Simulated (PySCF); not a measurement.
**Spectroscopy problems**

In vacuum, equivalent nuclei averaged, one conformer, no relativistic terms. Coordinates at the GFN2-xTB level; PBE0/pcSseg-1 with gauge-including orbitals; PySCF 2.14.

Chemical shifts δ = σref − σ; $^{1}$H and $^{13}$C against TMS, all at this level. Where no couplings were computed, multiplicities follow the n + 1 count of equivalent neighbours, and m marks all less simple cases (inequivalent or close neighbours, rings, F or P nearby). Acid and N–H amide carbonyl carbons lie up to 10 ppm further downfield in solution (hydrogen bonding). Shifts are as computed. Against solution values, carbons near 30 ppm lie about +3 ppm off and those near 130 ppm about +5 ppm. Of 1309 compounds with measured shifts, 239 miss one by over three times the rms of a fit or turn the order of signals round; such compounds aren't used in these exercises. OH and NH positions are gas-phase values without hydrogen bonding to other molecules.

Problem. C4H9NO2Si2. $^{1}$H NMR (300 MHz, computed): δ 6.33 (br s, 1H), 4.77 (s, 6H), 3.92 (s, 2H). $^{13}$C{$^{1}$H} NMR (computed): δ 158.5 (C), 94.4 (C), 82.0 (C), 42.4 (CH2). Identify the compound.

Solution. `InChI=1S/C4H9NO2Si2/c6-4(7)2-1-3-5(8)9/h3H2,8-9H3,(H,6,7)`. Rings plus π bonds: 3 (no ring in the answer). 4 carbon signals for 4 carbons: no two carbons are equivalent. Carbon types of the structure: 3 × C, 1 × CH2, leaving 7 H on heteroatoms. δC 158.5: carboxylic acid carbon; it is a carbonyl in resonance with an O or N lone pair, the region of acids, esters and amides. δC 94.4, 82.0: alkyne carbon; the triple bond shields along its axis, which puts it between sp3 and sp2 carbons. δH 6.33: hydrogen on an acid hydroxyl oxygen; labile proton, position sensitive to the medium. δH 3.92: hydrogen on a propargylic sp3 CH2 bonded to N; its carbon carries N, hence the downfield position.

The shifts were computed for this structure.

Problem. C4H9NO2Si2. $^{1}$H NMR (400 MHz, computed): δ 8.33 (s, 1H), 5.12 (s, 3H), 4.84 (q, 2H), 0.59 (t, 3H). $^{13}$C{$^{1}$H} NMR (computed): δ 155.5 (C), 153.9 (C), 145.2 (CH), -9.6 (CH3). Give a structure.

Solution. SMILES c1([SiH2]C)nocc1O[SiH3]. Rings plus π bonds: 3 (1 ring in the answer). 4 carbon signals for 4 carbons: no two carbons are equivalent. Carbon types of the structure: 2 × C, 1 × CH, 1 × CH3, leaving 5 H on heteroatoms. δC 155.5: substituted aromatic carbon next to a ring nitrogen. δC 153.9: aromatic carbon bearing oxygen; the electronegative substituent deshields the carbon that carries it. δC 145.2: aromatic CH next to the ring oxygen. δH 0.59: hydrogen on a methyl carbon bonded to Si; an electropositive neighbour shields it, as in TMS itself.

The data come from this structure; uniqueness wasn't tested.

Timing: of two timed runs behind this (PBE0/pcSseg-1 NMR shielding; inputs of 18 atoms), the shorter took 77 s of wall time and the longer 79 s, on one thread of Arm Neoverse N1. The hosts were shared with other jobs, which can slow a run.
